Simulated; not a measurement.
Values are calculated unless marked as measured or tabulated.
Species: Mg. Configuration: [Ne] 3s2 (the NIST ground configuration).

Level of theory: scalar-relativistic Kohn-Sham, PBEsol, spin-polarised, spherical densities, finite nucleus; Fermi nuclear charge, rms radius 3.057 fm (a radial shooting solver on a logarithmic mesh with Libxc functionals).

Energy parts (eV):
| part | energy |
|---|---|
| total | -5437.931 |
| kinetic | 5442.702 |
| electron-nucleus | -13056.327 |
| Hartree | 2607.795 |
| exchange-correlation | -432.101 |

Orbitals (lengths in bohr, moments of r in powers of bohr; r(max) is where P^2 peaks):
orbital  occ.  eigenvalue (eV)   r(max)    <r^2>
1s          2        -1256.641  0.08520  0.02307
2s          2         -79.5933   0.5476   0.5875
2p          6         -46.5511   0.4787   0.6120
3s          2          -4.6794    2.558    11.66

The highest occupied level is 3s at -4.679 eV. Summed over all electrons, <r^2> = 28.21 bohr^2, which gives a Langevin (diamagnetic) susceptibility term of -22.3 x 10^-6 cm^3/mol. The electron density at the nucleus is 1158 e/bohr^3 (large components only). For comparison, the ionisation energy in NIST's Atomic Spectra Database is 7.646 eV (measured). In exact Kohn-Sham theory the highest level is minus the ionisation energy, but local and semilocal functionals leave it too shallow, through self-interaction and a potential that decays too fast; potentials with the right tail come closer. The density falls to 0.001 e/bohr^3 at r = 4.53 bohr.

The calculation behind this took 0.08 s on one thread (processor not recorded).
